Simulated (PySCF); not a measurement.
Orbital picture of CmO

r²SCAN at R = 1.839 Å; Cm ANO-RCC-VDZP, O ANO-RCC-VDZP; spin-free X2C with a Gaussian nucleus (PySCF 2.14). State: nonet, about 7.2 electrons in the 5f shell (Mulliken). Only the outer orbitals are listed, counted within each symmetry.

```tsv
spin	orbital	occ.	ε (eV)	on Cm (%)	main shells (%)
α	11π	1	-5.65	62	43 Cm f, 38 O p, 18 Cm d
α	11π	1	-5.65	62	43 Cm f, 38 O p, 18 Cm d
α	19σ	1	-5.28	64	36 Cm f, 35 O p, 13 Cm d
α	20σ	1	-4.31	98	76 Cm s, 18 Cm d
α	6δ	0	-1.89	100	100 Cm d
α	6δ	0	-1.89	100	100 Cm d
α	12π	0	-1.08	97	72 Cm p, 25 Cm d
β	19σ	0	-2.15	98	86 Cm s
β	2φ	0	-1.65	100	100 Cm f
β	2φ	0	-1.65	100	100 Cm f
```

**Question.** Which are the highest filled and the lowest empty level, where do they sit, and how wide is the gap?

**Answer.** Highest filled α 20σ at -4.31 eV (in %: 76 Cm s, 18 Cm d); lowest empty β 19σ at -2.15 eV (in %: 86 Cm s); the gap at r²SCAN is 2.16 eV.

| Property | Result |
| --- | --- |
| bond order (Mayer) | 2.16 |
| ⟨S²⟩ | 20.027 |
| charge on Cm (Mulliken, basis-dependent) | 0.64 |
| charge on Cm (Löwdin, basis-dependent) | 0.36 |
| dipole moment (positive dipole means Cm(−)O(+)) | -4.66 D |

These are scalar-relativistic numbers at best; spin–orbit coupling would shift them, the dissociation energy most. With d or f electrons several states lie close, and the lowest PBE0 determinant need not be the measured ground state.
